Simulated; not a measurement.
Reactions of `C=C[SiH](O)Cl`.

Computed with an electronic-structure code on PBE0-D4/def2-TZVP structures; ΔE is electronic, products minus reactants. CBS: MP2 limit from def2 TZ/QZ plus the TZ coupled-cluster correction, frozen cores. This one scheme is used for every species. Double bonds are as drawn, so ΔE can hold a change between cis and trans. Functionals use def2-TZVPP. For Ge, Mg, Se outer-core shells are correlated without core-valence functions, which leaves a few kJ/mol of doubt a bond. Scalar relativity is left out up to krypton. Each species was taken in one conformer, which may not be the lowest.

```
                                                                       reaction  CCSD(T)/CBS(def2) (kJ/mol)
                                   `C=C[SiH](O)Cl` + H₂O → `C=C[SiH](O)O` + HCl                           0
                                           `C=C[SiH](O)Cl` → `O/C([SiH3])=C\Cl`                         319
         `C=C[SiH](O)Cl` + `[SH][GeH2][Cl]` → `O[SiH](Cl)[S][GeH2][Cl]` + `C=C`                           ?
                                      `C=C[SiH](O)Cl` + H₂ → `C=C[SiH2]O` + HCl                          96
              `C=C[SiH](O)Cl` + `CO[SiH](N)N` → `C=C[Si](O)(Cl)OC` + `N[SiH2]N`                           ?
    `C=C[SiH](O)Cl` + `[F][Mg][O][SiH3]` → `C=C[Si](O)(Cl)O[SiH3]` + `[F][MgH]`                          17
`C=C[SiH](O)Cl` + `O[SiH2][SiH2][SeH]` → `C=C[SiH](O)[SiH2]O` + `Cl[SiH2][SeH]`                          39
                                            `C=C[SiH](O)Cl` → `C=C` + `O[Si]Cl`                           ?
                                     `C=C[SiH](O)Cl` + H₂ → `C=C[SiH2]Cl` + H₂O                          84
      `C=C[SiH](O)Cl` + `C=C[SiH](Cl)Cl` → `C=C[SiH](Cl)/C=C\[SiH](Cl)Cl` + H₂O                         105
```

(1) Fill in the missing values. (Estimate.)

Largest T1 diagnostic: 0.014, for `O[Si]Cl`.

## Answers

(1) The program gave: `C=C[SiH](O)Cl` + `[SH][GeH2][Cl]` → `O[SiH](Cl)[S][GeH2][Cl]` + `C=C`: -64.9 kJ/mol; `C=C[SiH](O)Cl` + `CO[SiH](N)N` → `C=C[Si](O)(Cl)OC` + `N[SiH2]N`: -2.0 kJ/mol; `C=C[SiH](O)Cl` → `C=C` + `O[Si]Cl`: +143.6 kJ/mol.

Wall times of runs on species here (2 to 16 atoms): PBE0-D4/def2-TZVPP single point (23 runs), 0.05 to 21 s each on 2 to 4 threads, plus one NVIDIA H100 GPU for 6 of the runs; PBE0-D4/def2-TZVP vibrational analysis (16 runs), 0.15 s to 4.5 min each on 2 to 4 threads, plus one NVIDIA H100 GPU for one of the runs. They ran on various AMD EPYC, Arm Neoverse and Intel Xeon processors (where recorded). Some hosts and some GPUs were shared, so the times are rough. The program was a development build.
